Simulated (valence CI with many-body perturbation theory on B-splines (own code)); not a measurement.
**Cf⁶⁴⁺: key properties**

Calculated by relativistic CI+MBPT: six valence electrons over a frozen Dirac-Fock core [Ar] 3d10, a basis of 9 s, 9 p, 8 d, 6 f, 3 g, 1 h functions for each j, with the one-electron correlation potential Σ1, the two-electron term Σ2, the three-electron term Σ3, Breit, model QED; selected CI, second order for the rest, scaled by the run's own slope (own B-spline code, finite nucleus).

The last digits are not significant, and no measured levels were compared; by estimate large intervals hold to a few tenths of a per cent, small ones and those within an open d or f shell to about a per cent. Among the levels kept, up to 680 cm⁻¹ of a level comes from second order outside the variational space, and about a tenth of that is noise between levels of different J, which matters for small intervals.

Levels are named by their leading jj configuration (3d3/2^4 stands for four electrons in 3d with j = 3/2), which in mixed levels can hold well under half, so a name can repeat and another be missing.

Rates and lifetimes use the calculated energies. Strong lines usually hold to 10 to 20 %, long lifetimes can be off by a factor of two.

Q: What is the ground level?

A: (4s^2 4p1/2^2 4p3/2^2) J=2, composition 67 % 4s2 4p4 3P + 32 % 4s2 4p4 1D, g = 1.329.

Q: Where does the other parity begin?

A: At (4s^2 4p1/2^2 4p3/2 4d3/2) J=2, 242.69 eV.

Q: How well does LS coupling describe the low levels?

A: Among the lowest 20 levels the leading LS term, summed over configurations, holds 49 % on average. For single configurations the figures are 48 % in LS and 97 % in jj coupling. Terms mix most in the J = 2 level at 589.75 eV, where the leading one holds 22 %.

Q: What are the static dipole polarisabilities of the lowest levels?

A: (4s^2 4p1/2^2 4p3/2^2) J=2 0.00862; (4s^2 4p1/2^2 4p3/2^2) J=0 0.00861 bohr³, of which the core gives 0.000513.

Q: Among levels below 720.19 eV, which E1 lines absorb most strongly from the ground level?

A: to (4s^2 4p1/2 4p3/2^2 4d3/2) J=3 at 1.772 nm, f = 0.744; to (4s^2 4p1/2 4p3/2^2 4d3/2) J=2 at 1.765 nm, f = 0.635; to (4s^2 4p1/2^2 4p3/2 4d5/2) J=3 at 3.512 nm, f = 0.476.

Q: What is the ionisation energy?

A: 4496.3 eV; NIST lists 4494 ± 24 eV (theoretical).

Q: Name the longest-lived excited levels whose lifetime is computed, and their main decay.

A: (4s^2 4p1/2^2 4p3/2 4d3/2) J=0 at 247.24 eV lives 1.42 s, mostly by M2 to (4s^2 4p1/2^2 4p3/2^2) J=2; (4s^2 4p1/2^2 4p3/2^2) J=0 at 13.33 eV lives 98.9 ms, mostly by E2 to (4s^2 4p1/2^2 4p3/2^2) J=2; (4s^2 4p1/2^2 4p3/2 4d5/2) J=4 at 331.41 eV lives 294 ns, mostly by M1 to (4s^2 4p1/2^2 4p3/2 4d3/2) J=3.

Run time: the run behind this took 12 min (wall time) on one thread of Intel Xeon at 2.3 GHz. The host was shared, so the time is rough.
